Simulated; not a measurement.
Reaction (redistribution): `[SeH][SiH2][SeH]` + `N=CC1(F)C[SiH2]1` → `FC1([SeH])C[SiH2]1` + `N=C[SiH2][SeH]`

Gas-phase electronic energies from the program, PBE0-D4/def2-TZVP geometries. CBS: MP2 limit from def2 TZ/QZ plus the TZ coupled-cluster correction, frozen cores. Functionals use def2-TZVPP. B3LYP here is the variant with VWN-RPA as its local correlation; programs differ in this. For Se outer-core shells are correlated without core-valence functions, which leaves a few kJ/mol of doubt a bond. Scalar relativity is left out up to krypton. Each species was taken in one conformer, which may not be the lowest.

| level | ΔE (kcal/mol) |
| --- | --- |
| ωB97X-V | 26.7 |
| ωB97M-V | 26.6 |
| PBE | 27.2 |
| r2SCAN | 28.7 |
| PBE0 | 28.4 |
| B3LYP | 26.7 |
| SCS-MP2/def2-TZVPP | 25.5 |
| CCSD(T)/def2-TZVPP | 25.8 |

Question: What does CCSD(T)/CBS give? (Estimate.)

Answer: The calculation gave: +26.3 kcal/mol. The listed levels differ from it by 0.4, 0.3, 0.9, 2.4, 2.1, 0.4, -0.8, -0.5 kcal/mol.

Largest T1 diagnostic among the species: 0.013.

From PBE to PBE0 (25 % exact exchange), in def2-TZVPP and without D4, ΔE moves by +1.2 kcal/mol. In def2-TZVPP, CCSD(T) changes the Hartree–Fock value by −2.5 kcal/mol (the triples alone add −0.3 kcal/mol) and MP2 changes it by −1.9 kcal/mol.

CCSD(T)/CBS has its own doubt, a few kJ/mol and more with outer-core shells, so smaller differences from it don't rank the levels.

Wall times of runs on species here (7 to 12 atoms): PBE0-D4/def2-TZVPP single point (4 runs), 2.1 to 4.2 s each; B97M-V/def2-TZVPP single point (2 runs), 6 to 12 s each; PBE0-D4/def2-TZVP relaxation (4 runs), 13 to 38 s each; CCSD(T)/def2-TZVPP single point (4 runs), 56 s to 4.7 min each. They ran on 4 threads of Arm Neoverse V1 or Arm Neoverse V2 (where recorded). Some hosts were shared with other jobs. The program was a development build.
